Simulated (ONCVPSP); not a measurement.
## Po (Z = 84): ONCV pseudisation with PBE, scalar-relativistic reference atom.

ONCVPSP 4.0.1 was run on this input:

```
# ATOM AND REFERENCE CONFIGURATION
# atsym  z   nc   nv     iexc    psfile
  Po 84.00   10    5        4      upf
#
#   n    l    f
    1    0    2.00
    2    0    2.00
    2    1    6.00
    3    0    2.00
    3    1    6.00
    3    2   10.00
    4    0    2.00
    4    1    6.00
    4    2   10.00
    4    3   14.00
    5    0    2.00
    5    1    6.00
    5    2   10.00
    6    0    2.00
    6    1    4.00
#
# PSEUDOPOTENTIAL AND OPTIMIZATION
# lmax
    2
#
#   l,   rc,      ep,       ncon, nbas, qcut
    0    1.30    0.00    4    9   11.70
    1    1.50    0.00    4    7    9.10
    2    1.75    0.00    5   10   10.50
#
# LOCAL POTENTIAL
# lloc, lpopt,  rc(5),   dvloc0
    4    4    1.15    0.00
#
# VANDERBILT-KLEINMAN-BYLANDER PROJECTORs
# l, nproj, debl
    0    3    0.80
    1    2    1.30
    2    2    3.90
#
# MODEL CORE CHARGE
# icmod, fcfact, rcfact
    4    0.75    0.00
#
# LOG DERIVATIVE ANALYSIS
# epsh1, epsh2, depsh
   -8.00    5.00    0.04
#
# OUTPUT GRID
# rlmax, drl
    6.00    0.01
#
# TEST CONFIGURATIONS
# ncnf
    4
# nvcnf
#   n    l    f
    5
    5    0    2.00
    5    1    6.00
    5    2   10.00
    6    0    2.00
    6    1    3.00
#
    5
    5    0    2.00
    5    1    6.00
    5    2   10.00
    6    0    2.00
    6    1    2.00
#
    5
    5    0    2.00
    5    1    6.00
    5    2   10.00
    6    0    2.00
    6    1    1.00
#
    5
    5    0    2.00
    5    1    6.00
    5    2    9.00
    6    0    2.00
    6    1    4.00
#
```

Command:

```bash
oncvpsp.x < Po.dat > Po.out
```

The program printed (shortened: citation, most of the input echo, consistency checks and plot data are left out):

```
ONCVPSP  (Optimized Norm-Conservinng Vanderbilt PSeudopotential)
scalar-relativistic version 4.0.1

#   n    l    f        energy (Ha)
    1    0    2.00    -3.4283652E+03
    2    0    2.00    -6.1874724E+02
    2    1    6.00    -5.2761649E+02
    3    0    2.00    -1.5017038E+02
    3    1    6.00    -1.2423573E+02
    3    2   10.00    -9.8640120E+01
    4    0    2.00    -3.4926091E+01
    4    1    6.00    -2.6433518E+01
    4    2   10.00    -1.6865319E+01
    4    3   14.00    -6.3624023E+00
    5    0    2.00    -6.3175268E+00
    5    1    6.00    -3.9023360E+00
    5    2   10.00    -1.2211469E+00
    6    0    2.00    -6.2152201E-01
    6    1    4.00    -2.0660707E-01

Reference configufation results
  iterations    23
  all-electron total energy (Ha)   -2.21927148D+04

Begin loop to  construct optimized pseudo wave functions
and semi-local pseudopoentials for all angular momenta

   Wellstate for l =  0  n =  7
     eigenvalue =   0.1785
     asymptotic potential =   0.6785
     half-point radius =  6.2983

Calculating optimized projector #   1

 for l=   0

    Fraction of norm inside rc  0.958901
    Optimizing pswf for qcut=  11.70 a_B^-1,  ecut=  68.46 Ha
    Residual kinetic energy error=  4.83D-08 Ha

    Energy error per electron        Cutoff
         Ha          eV             Ha
         0.01000     0.27211       36.65
         0.00100     0.02721       45.19
         0.00010     0.00272       52.03
         0.00001     0.00027       57.52

Calculating optimized projector #   2

 for l=   0

    Fraction of norm inside rc  0.104806
    Optimizing pswf for qcut=  11.70 a_B^-1,  ecut=  68.46 Ha
    Residual kinetic energy error=  1.04D-07 Ha

    Energy error per electron        Cutoff
         Ha          eV             Ha
         0.01000     0.27211       33.98
         0.00100     0.02721       43.98
         0.00010     0.00272       52.09
         0.00001     0.00027       58.37

Calculating optimized projector #   3

 for l=   0

    Fraction of norm inside rc  0.028441
    Optimizing pswf for qcut=  11.70 a_B^-1,  ecut=  68.46 Ha
    Residual kinetic energy error=  3.42D-08 Ha

    Energy error per electron        Cutoff
         Ha          eV             Ha
         0.01000     0.27211       27.93
         0.00100     0.02721       39.31
         0.00010     0.00272       48.39
         0.00001     0.00027       55.57

Calculating optimized projector #   1

 for l=   1

    Fraction of norm inside rc  0.957499
    Optimizing pswf for qcut=   9.11 a_B^-1,  ecut=  41.49 Ha
    Residual kinetic energy error=  1.18D-06 Ha

    Energy error per electron        Cutoff
         Ha          eV             Ha
         0.01000     0.27211       15.84
         0.00100     0.02721       19.42
         0.00010     0.00272       30.26
         0.00001     0.00027       36.68

Calculating optimized projector #   2

 for l=   1

    Fraction of norm inside rc  0.063495
    Optimizing pswf for qcut=   9.11 a_B^-1,  ecut=  41.49 Ha
    Residual kinetic energy error=  5.10D-06 Ha

    Energy error per electron        Cutoff
         Ha          eV             Ha
         0.01000     0.27211       13.08
         0.00100     0.02721       17.34
         0.00010     0.00272       32.48
         0.00001     0.00027       39.44

   Wellstate for l =  2  n =  7
     eigenvalue =   2.6789
     asymptotic potential =   3.1789
     half-point radius =  3.1194

Calculating optimized projector #   1

 for l=   2

    Fraction of norm inside rc  0.898717
    Optimizing pswf for qcut=  10.50 a_B^-1,  ecut=  55.11 Ha
    Residual kinetic energy error=  1.35D-08 Ha

    Energy error per electron        Cutoff
         Ha          eV             Ha
         0.01000     0.27211       23.26
         0.00100     0.02721       29.14
         0.00010     0.00272       33.99
         0.00001     0.00027       38.16

Calculating optimized projector #   2

 for l=   2

    Fraction of norm inside rc  0.148557
    Optimizing pswf for qcut=  10.50 a_B^-1,  ecut=  55.11 Ha
    Residual kinetic energy error=  4.49D-09 Ha

    Energy error per electron        Cutoff
         Ha          eV             Ha
         0.01000     0.27211       22.57
         0.00100     0.02721       28.83
         0.00010     0.00272       34.36
         0.00001     0.00027       39.40

Construct Vanderbilt / Kleinmman-Bylander projectors

B matrix Hermiticity error, ll=   0
   1   2    1.7169E-03
   1   3   -9.9189E-04
   2   3    5.1896E-05

  Orthonormal projector coefficients  3.2326E+01  1.7309E+00 -6.8698E-02

B matrix Hermiticity error, ll=   1
   1   2    6.8012E-04

  Orthonormal projector coefficients  6.2333E+00  1.4317E+00

B matrix Hermiticity error, ll=   2
   1   2   -6.8558E-04

  Orthonormal projector coefficients  2.3952E+00  5.8819E-01

Model core correction analysis
  based on d2Exc/dn_idn_j

d2excae - all-electron derivatives

   -3.229307D-02   -2.791051D-02   -1.774884D-02   -2.617107D-03
   -1.470511D-03
   -2.791056D-02   -2.728857D-02   -2.070584D-02   -3.398864D-03
   -1.460783D-03
   -1.774890D-02   -2.070587D-02   -2.118425D-02   -8.507884D-03
   -3.384655D-03
   -2.617073D-03   -3.398746D-03   -8.507595D-03   -2.234532D-02
   -1.651277D-02
   -1.470524D-03   -1.460763D-03   -3.384507D-03   -1.651235D-02
   -1.986283D-02

d2excps - pseudofunction derivatives with no core correction

   -4.485699D-02   -3.729442D-02   -2.225212D-02   -4.254110D-03
   -2.210733D-03
   -3.729488D-02   -3.319068D-02   -2.290994D-02   -4.866613D-03
   -2.055067D-03
   -2.225255D-02   -2.291004D-02   -2.253556D-02   -9.065362D-03
   -3.586564D-03
   -4.254206D-03   -4.866560D-03   -9.065068D-03   -2.258180D-02
   -1.663284D-02
   -2.210811D-03   -2.055079D-03   -3.586416D-03   -1.663243D-02
   -1.991569D-02

rms 2nd derivative error    4.162578E-03

rmatch, rhocmatch    0.6766   37.2113

Coarse scan for minimum error
  matrix elements: rms 2nd-derivative errors (mHa)
  column index : amplitude prefactor to rhocmatch
  row index : scale prefactor to rmatch

         1.500  2.000  2.500  3.000  3.500  4.000  4.500  5.000  5.500  6.000

  1.0    3.261  3.101  2.981  2.880  2.789  2.706  2.627  2.552  2.479  2.410
  1.1    2.898  2.655  2.461  2.295  2.147  2.010  1.883  1.764  1.652  1.545
  1.2    2.492  2.157  1.882  1.646  1.436  1.247  1.075  0.920  0.781  0.662
  1.3    2.055  1.625  1.273  0.975  0.726  0.534  0.431  0.444  0.548  0.690
  1.4    1.603  1.091  0.695  0.452  0.472  0.675  0.921  1.168  1.405  1.630
  1.5    1.162  0.631  0.480  0.744  1.098  1.444  1.769  2.070  2.350  2.611
  1.6    0.785  0.553  0.932  1.400  1.842  2.245  2.613  2.950  3.261  3.547
  1.7    0.618  0.942  1.525  2.075  2.568  3.011  3.411  3.774  4.106  4.411
  1.8    0.789  1.440  2.117  2.719  3.251  3.723  4.146  4.527  4.872  5.188
  1.9    1.136  1.941  2.679  3.320  3.879  4.372  4.809  5.201  5.555  5.876

Nelder-Mead iteration
 converged in  14 steps
amplitude prefactor, scale prefactor
    4.0106    1.3379

Optimized Teter model core charge

d2excps - pseudofunction derivatives with core correction

   -3.254590D-02   -2.790664D-02   -1.863998D-02   -2.835605D-03
   -1.447570D-03
   -2.790675D-02   -2.592512D-02   -2.029922D-02   -3.775969D-03
   -1.450549D-03
   -1.864006D-02   -2.029921D-02   -2.148591D-02   -8.690388D-03
   -3.379018D-03
   -2.835579D-03   -3.775855D-03   -8.690095D-03   -2.239627D-02
   -1.653763D-02
   -1.447583D-03   -1.450526D-03   -3.378870D-03   -1.653722D-02
   -1.986376D-02

rms 2nd derivative error    4.187893E-04

Pseudoatom total energy -240.227763

Diagnostic tests using Vanderbilt-Kleinman-Bylander pseudopotentials
  1 or more projectors used as specified by nproj input data

   l    rcore       rmatch      e in        delta e   norm test  slope test

   0   1.3065892   1.3462601  -6.3175268  -0.0000077   1.0004139   1.0003887
   0   1.3065892   1.3462601  -0.6215220   0.0000252   1.0001013   1.0000717
   0   1.3065892   1.3462601   0.1784780   0.0001315   1.0005127   1.0005127

   1   1.5083100   1.5541056  -3.9023360   0.0000080   1.0002930   1.0002873
   1   1.5083100   1.5541056  -0.2066071   0.0000123   1.0000755   1.0000573

   2   1.7516210   1.8048040  -1.2211469   0.0000045   1.0001621   1.0001798
   2   1.7516210   1.8048040   2.6788531   0.0000986   1.0002798   1.0002798

 Testing for bound ghosts
   n   l    E NL Schr. Eq   E Basis Diag.   E Cutoff

   1   0       -6.317535       -6.317534    263.65
   2   0       -0.621497       -0.585846    263.65

   2   1       -3.902328       -3.902328     98.90
   3   1       -0.206595       -0.144047     98.90

   3   2       -1.221142       -1.221131    181.16

 Testing for highly-localized positive-energy ghosts
       l    <radius>/rc     E Basis Diag.   E Cutoff

       0        0.445900       38.474290    263.65  WARNING - GHOST(+)

Test configuration 0

   n   l     f        eae           eps        diff
   1   0  2.0000-3428.36519398
   2   0  2.0000 -618.74723951
   2   1  6.0000 -527.61648548
   3   0  2.0000 -150.17037663
   3   1  6.0000 -124.23572545
   3   2 10.0000  -98.64011953
   4   0  2.0000  -34.92609120
   4   1  6.0000  -26.43351772
   4   2 10.0000  -16.86531935
   4   3 14.0000   -6.36240233
   5   0  2.0000   -6.31752685   -6.31753451   -7.66D-06
   5   1  6.0000   -3.90233604   -3.90232803    8.01D-06
   5   2 10.0000   -1.22114687   -1.22114241    4.46D-06
   6   0  2.0000   -0.62152201   -0.62149681    2.52D-05
   6   1  4.0000   -0.20660707   -0.20659478    1.23D-05

    Total energies and differences
      AE_ref= -2.21927148D+04  AE_tst= -2.21927148D+04  dif=  0.00D+00
      PS_ref= -2.40227763D+02  PS_tst= -2.40227763D+02  dif= -7.67D-12
      PSP excitation error=  7.67D-12

Test configuration 1

   n   l     f        eae           eps        diff
   1   0  2.0000-3428.68291415
   2   0  2.0000 -619.06399065
   2   1  6.0000 -527.93331510
   3   0  2.0000 -150.48677049
   3   1  6.0000 -124.55212578
   3   2 10.0000  -98.95649827
   4   0  2.0000  -35.24224456
   4   1  6.0000  -26.74964217
   4   2 10.0000  -17.18139820
   4   3 14.0000   -6.67842643
   5   0  2.0000   -6.63280312   -6.63306417   -2.61D-04
   5   1  6.0000   -4.21747003   -4.21767438   -2.04D-04
   5   2 10.0000   -1.53497339   -1.53495763    1.58D-05
   6   0  2.0000   -0.91808496   -0.91806479    2.02D-05
   6   1  3.0000   -0.47664706   -0.47663971    7.35D-06

    Total energies and differences
      AE_ref= -2.21927148D+04  AE_tst= -2.21923763D+04  dif=  3.38D-01
      PS_ref= -2.40227763D+02  PS_tst= -2.39889163D+02  dif=  3.39D-01
      PSP excitation error= -1.50D-04

Test configuration 2

   n   l     f        eae           eps        diff
   1   0  2.0000-3429.04764892
   2   0  2.0000 -619.42686590
   2   1  6.0000 -528.29633280
   3   0  2.0000 -150.84893176
   3   1  6.0000 -124.91429706
   3   2 10.0000  -99.31863676
   4   0  2.0000  -35.60388971
   4   1  6.0000  -27.11122131
   4   2 10.0000  -17.54288140
   4   3 14.0000   -7.03979636
   5   0  2.0000   -6.99256266   -6.99330895   -7.46D-04
   5   1  6.0000   -4.57681010   -4.57742707   -6.17D-04
   5   2 10.0000   -1.89159309   -1.89157084    2.22D-05
   6   0  2.0000   -1.24831076   -1.24832111   -1.04D-05
   6   1  2.0000   -0.77750585   -0.77753003   -2.42D-05

    Total energies and differences
      AE_ref= -2.21927148D+04  AE_tst= -2.21917517D+04  dif=  9.63D-01
      PS_ref= -2.40227763D+02  PS_tst= -2.39264276D+02  dif=  9.63D-01
      PSP excitation error= -4.61D-04

Test configuration 3

   n   l     f        eae           eps        diff
   1   0  2.0000-3429.45095351
   2   0  2.0000 -619.82732026
   2   1  6.0000 -528.69699945
   3   0  2.0000 -151.24826226
   3   1  6.0000 -125.31364100
   3   2 10.0000  -99.71793826
   4   0  2.0000  -36.00237930
   4   1  6.0000  -27.50960077
   4   2 10.0000  -17.94110685
   4   3 14.0000   -7.43784136
   5   0  2.0000   -7.38798546   -7.38948513   -1.50D-03
   5   1  6.0000   -4.97144342   -4.97270780   -1.26D-03
   5   2 10.0000   -2.28184135   -2.28183168    9.67D-06
   6   0  2.0000   -1.60358417   -1.60366698   -8.28D-05
   6   1  1.0000   -1.10179127   -1.10189227   -1.01D-04

    Total energies and differences
      AE_ref= -2.21927148D+04  AE_tst= -2.21908143D+04  dif=  1.90D+00
      PS_ref= -2.40227763D+02  PS_tst= -2.38326314D+02  dif=  1.90D+00
      PSP excitation error= -9.89D-04

Test configuration 4

   n   l     f        eae           eps        diff
   1   0  2.0000-3428.93129296
   2   0  2.0000 -619.32101119
   2   1  6.0000 -528.19013240
   3   0  2.0000 -150.73855292
   3   1  6.0000 -124.80379037
   3   2 10.0000  -99.20951311
   4   0  2.0000  -35.48871063
   4   1  6.0000  -26.99557124
   4   2 10.0000  -17.42708648
   4   3 14.0000   -6.92312648
   5   0  2.0000   -6.85725045   -6.85624829    1.00D-03
   5   1  6.0000   -4.42766517   -4.42806368   -3.99D-04
   5   2  9.0000   -1.71071132   -1.71090291   -1.92D-04
   6   0  2.0000   -0.99898087   -0.99880204    1.79D-04
   6   1  4.0000   -0.52547387   -0.52542721    4.67D-05

    Total energies and differences
      AE_ref= -2.21927148D+04  AE_tst= -2.21912549D+04  dif=  1.46D+00
      PS_ref= -2.40227763D+02  PS_tst= -2.38767213D+02  dif=  1.46D+00
      PSP excitation error= -7.17D-04
```

The run took about 19 s on one core of a shared server CPU.
